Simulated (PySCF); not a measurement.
Bonds (- single, = double, # triple, : aromatic): C1=C2, C2-C3, C3-O4, O4-C5, C5=O6, C5-C7, C7=O8, C7-O9, O9-C10, C10-O11, O11-C12, C10-C3. C1 carries H13, H14; C2 carries H15; C3 carries H16; C10 carries H17; C12 carries H18, H19, H20. Stereochemistry as in C=C[C@@H]1OC(=O)C(=O)O[C@H]1OC. H14 is cis to C3; H13 is trans to C3.

- GFN2-xTB structure
- GIAO PBE0/pcSseg-1 shieldings
- run in PySCF 2.14
- gas phase, fast rotation and ring inversion assumed for equivalent nuclei, non-relativistic Hamiltonian, a single conformation

δ = σ(ref) − σ, references computed at the same level: 13C (186.93 ppm) and 1H (31.72 ppm) vs TMS; H2O for 17O (336.08 ppm).

| atoms | nucleus | count | Hirshfeld charge | δ (ppm) |
| --- | --- | --- | --- | --- |
| O4 | 17O | 1 | -0.10 | 221.0 |
| C1 | 13C | 1 | -0.08 | 129.6 |
| C10 | 13C | 1 | 0.11 | 101.4 |
| C7 | 13C | 1 | 0.19 | ? |
| H13 | 1H | 1 | 0.06 | ? |
| O9 | 17O | 1 | -0.10 | 245.2 |
| H17 | 1H | 1 | 0.05 | 5.43 |
| C2 | 13C | 1 | -0.05 | 140.1 |
| O8 | 17O | 1 | -0.23 | 488.1 |
| C5 | 13C | 1 | 0.19 | 158.0 |
| H15 | 1H | 1 | 0.05 | ? |
| O11 | 17O | 1 | -0.13 | ? |
| H16 | 1H | 1 | 0.06 | 4.94 |
| O6 | 17O | 1 | -0.23 | 479.1 |
| C3 | 13C | 1 | 0.04 | ? |
| H18/H19/H20 | 1H | 3 | 0.05 | 3.83 |
| H14 | 1H | 1 | 0.05 | 5.82 |
| C12 | 13C | 1 | -0.04 | ? |

Problem. Estimate the values marked ?.

Solution. 
- C7: 158.7 ppm, ester carbonyl carbon; it is a carbonyl in resonance with an O or N lone pair, the region of acids, esters and amides
- C3: 80.4 ppm, allylic sp3 CH bonded to O; pulled downfield by the heteroatom
- C12: 58.0 ppm, methyl carbon bonded to O; the inductive effect lowers its shielding
- H15: 6.19 ppm, hydrogen on an alkene CH; a vinylic proton, deshielded by the sp2 carbon and the C=C anisotropy
- H13: 5.93 ppm, hydrogen on a terminal =CH2 carbon; a vinylic proton, deshielded by the sp2 carbon and the C=C anisotropy
- O11: 75.9 ppm, ether oxygen

Shifts are as computed. Against solution values, carbons near 30 ppm lie about +3 ppm off and those near 130 ppm about +5 ppm. Of 1211 compounds with measured shifts, 218 miss one by over three times the rms of a fit or turn the order of signals round; such compounds aren't used in these exercises. Unscaled 17O shifts of doubly bonded oxygen tend to come out too high, by tens of ppm or more. Experimental scales use liquid or dissolved standards, which lie at an offset from isolated H2O (liquid H2O: subtract about 36 ppm).

The PBE0/pcSseg-1 NMR shielding run behind this (20 atoms in its input) took 56 s of wall time on one thread of Arm Neoverse V1, with a peak memory of 1 GiB. The host was shared, so the time is rough.
